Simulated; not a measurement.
Reactions of C₃H₆BFO₂, SMILES `CB(F)OC(C)=O`.

Isolated molecules relaxed with PBE0-D4/def2-TZVP; ΔE leaves out vibrations. CBS: MP2 limit from def2 TZ/QZ plus the TZ coupled-cluster correction, frozen cores. This one scheme is used for every species. DFT in def2-TZVPP. Elements past krypton have def2 core potentials. For Br, Sn outer-core shells are correlated without core-valence functions, which leaves a few kJ/mol of doubt a bond. Scalar relativity is left out up to krypton. One conformer a species, not always the lowest.

```
                                                          reaction  PBE-D4 (kJ/mol)
                       `CB(F)OC(C)=O` + H–F → `CC(=O)OB(F)F` + CH₄             -123
                 `CB(F)OC(C)=O` + `CCl` → `CB(F)CCl` + acetic acid               98
            `CB(F)OC(C)=O` + propene → `C=C(C)B(C)F` + acetic acid               84
                           `CB(F)OC(C)=O` + H₂ → `CC(=O)OBF` + CH₄              -11
`CB(F)OC(C)=O` + `[OH][SnH2][Br]` → `C[O][SnH2][Br]` + `CC(=O)OBF`              109
               `CB(F)OC(C)=O` + ethanol → `CCOB(C)F` + acetic acid              -43
                     `CB(F)OC(C)=O` + `CBN` → `CBNC` + `CC(=O)OBF`               85
               `CB(F)OC(C)=O` + `BNC` → `BN(C)B(C)F` + acetic acid               21
```

Give the CCSD(T)/CBS values in the same order. (An estimate is asked.)

Computed: -123, 108, 93, -15, 109, -40, 85, 21 kJ/mol.

Largest T1 diagnostic: 0.015, for `CC(=O)OBF`.

Wall-clock times of runs on species here (2 to 14 atoms): PBE-D4/def2-TZVPP single point (19 runs), 0.1 to 3.8 s each on 2 to 4 threads, plus one NVIDIA H100 GPU for 2 of the runs; PBE0-D4/def2-TZVP vibrational analysis (16 runs), 0.15 s to 4.3 min each on 2 to 4 threads. They ran on various AMD EPYC, Arm Neoverse and Intel Xeon processors (where recorded). Some hosts and some GPUs were shared, and the program was a development build.
